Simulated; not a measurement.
Species: Fl. Configuration: [Rn] 5f14 6d10 7s2 7p2 (a chosen configuration; the ground configuration is not known). Calculated with a radial shooting solver on a logarithmic mesh with Libxc functionals: scalar-relativistic Kohn-Sham, PBE, spin-polarised, spherical densities, point nucleus; open shells are filled with parallel spins first (spin-orbit coupling, left out, can overturn this in heavy ions).

X-ray form factor f0, the Fourier transform of the density (f0(0) = 114):

| sin(theta)/lambda (1/angstrom) | f0 (electrons) |
|---|---|
| 0.05 | 112.378 |
| 0.1 | 108.338 |
| 0.15 | 103.200 |
| 0.2 | 97.743 |
| 0.25 | 92.346 |
| 0.3 | 87.208 |
| 0.4 | 78.020 |
| 0.5 | 70.284 |
| 0.6 | 63.751 |
| 0.8 | 53.361 |
| 1 | 45.590 |
| 1.25 | 38.506 |
| 1.5 | 33.326 |
| 2 | 25.578 |

Time and hardware: the run behind this took 3 s of wall time on one thread (processor not recorded).
